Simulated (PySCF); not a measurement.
The vertical singlet excitations below were computed for one of the candidates. The calculation used TDDFT PBE0/def2-SVPD, vertical, gas phase, core orbitals frozen in the response in PySCF 2.14.0, density-fitted response routines. Geometries: PBE0-D3(BJ)/def2-SVP, one conformer each.

```
state  E (eV)       f  main configurations (H = HOMO, L = LUMO)
   S1    6.12  0.0005                                 H→L (95%)
   S2    6.19  0.0027                  H-2→L (84%), H-1→L (14%)
   S3    6.88   0.245                  H-1→L (82%), H-2→L (14%)
   S4    7.47  0.0012                               H-3→L (95%)
   S5    7.99  0.0070                               H→L+1 (94%)
   S6    8.24   0.027                H→L+2 (50%), H-1→L+1 (30%)
   S7    8.26  0.0093                H-1→L+1 (54%), H→L+2 (31%)
   S8    8.33  0.0044              H-2→L+1 (82%), H-1→L+2 (10%)
   S9    8.40   0.019                               H-4→L (84%)
  S10    8.45   0.045       H→L+3 (79%), H→L+2 (9%), H-4→L (8%)
```

Triplets computed (Tamm–Dancoff): 5.55, 5.60, 5.94, 7.08 eV.

Orbital energies (eV): HOMO-3 -9.67, HOMO-2 -8.63, HOMO-1 -8.51, HOMO -8.24, LUMO -0.58, LUMO+1 0.79, LUMO+2 1.22.

Task: Which structure fits?
A. `CBC1CC1`
B. `C=NCC`
C. `C=C(C)BC`

Result: A. Its S1, at 6.12 eV, is the highest among the candidates; the nearest of the others has S1 at 5.32 eV. S1 is HOMO→LUMO (95%). Löwdin shares by element: HOMO carbon 61% or more, boron 13% (atoms not listed hold the other 26%); LUMO boron 45%, carbon 23% or more, hydrogen 9% or more (atoms not listed hold the other 24%). At the same level the other candidates give, for their lowest levels:
- `C=NCC`: 4.91 eV (f 0.001); 7.14 eV (f 0.041); 7.62 eV (f 0.068); 7.74 eV (f 0.099); 7.96 eV (f 0.130); T1 4.04 eV; HOMO -7.31, LUMO -0.36 eV
- `C=C(C)BC`: 5.32 eV (f 0.002); 5.61 eV (f 0.023); 5.67 eV (f 0.225); 7.13 eV (f 0.001); 7.23 eV (f 0.008); T1 3.48 eV; HOMO -7.72, LUMO -1.52 eV

The values belong to the conformer `[CH3:1][BH:2][CH:3]1[CH2:4][CH2:5]1`: C1–B2–C3–C4 153°.

Run times: 3 timed runs behind this (TDDFT PBE0/def2-SVPD; inputs of 11 to 14 atoms) took 20 s to 1.8 min of wall time each, on one thread of Arm Neoverse V2 (where recorded). Some hosts were shared, so the times are rough.
